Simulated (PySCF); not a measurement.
Predicted microwave data (PBE0-D3(BJ)/def2-SVP geometry optimisation, gas phase (PySCF 2.14.0)) for one isomer of C7H13Ga:

- Rotational constants: A = 2457, B = 1033, C = 816.4 MHz
- Dipole components: |μa| = 0.20 D, |μb| = 0.11 D, |μc| = 0.17 D
- Inertial defect: -76.07 u·Å²
- κ: -0.74

**Question.** Which structure is it? (One computed conformer of each.)
A. `[CH2:1]1[CH2:2][GaH:3][C@@H:4]([CH:5]2[CH2:6][CH2:7]2)[CH2:8]1` with Ga3–C4–C5–C6 73°, C8–C1–C2–Ga3 37°, C1–C2–Ga3–C4 -13°, C2–Ga3–C4–C5 -140°, C4–C5–C6–C7 113°
B. `[CH2:1]1[CH2:2][CH2:3][Ga:4]([CH:5]2[CH2:6][CH2:7]2)[CH2:8]1` with C3–Ga4–C5–C6 -141°, C8–C1–C2–C3 52°, C1–C2–C3–Ga4 -36°, C2–C3–Ga4–C5 -168°, Ga4–C5–C6–C7 -109°
C. `[CH2:1]=[CH:2][CH2:3][Ga:4]1[CH2:5][CH2:6][CH2:7][CH2:8]1` with C1–C2–C3–Ga4 -83°, C2–C3–Ga4–C5 96°, C3–Ga4–C5–C6 -158°, Ga4–C5–C6–C7 -36°, C5–C6–C7–C8 52°, C6–C7–C8–Ga4 -36°

**Answer.** A. It is C1[CH2][GaH][C@@H](C2CC2)C1, an asymmetric top, point group C1. The candidates at the same level (rigid rotor, commonest isotopes):

```
                      SMILES  A (MHz)  B (MHz)  C (MHz)  μa (D)  μb (D)  μc (D)  Δ (u·Å²)  point group                        rotor
C1C[CH2][Ga]([CH]2CC2)[CH2]1     3858    906.5    801.2    0.79    0.22    0.01    -57.72           C1  near-prolate asymmetric top
 C1[CH2][GaH][C@@H](C2CC2)C1     2457     1033    816.4    0.20    0.11    0.17    -76.07           C1               asymmetric top
  C=C[CH2][Ga]1[CH2]CC[CH2]1     2896    956.4    895.6    0.34    0.41    0.38   -138.64           C1  near-prolate asymmetric top
```

`C=C[CH2][Ga]1[CH2]CC[CH2]1` has A 18 % too high; `C1C[CH2][Ga]([CH]2CC2)[CH2]1` has A 57 % too high. No structure here is proved a minimum.

Time and hardware: 3 timed runs behind this (PBE0-D3(BJ)/def2-SVP geometry optimisation; inputs of 21 atoms) took 2.4 to 17 min of wall time each, on one thread of AMD EPYC 7R43 or Arm Neoverse N1 (where recorded). Some hosts were shared, so the times are rough.
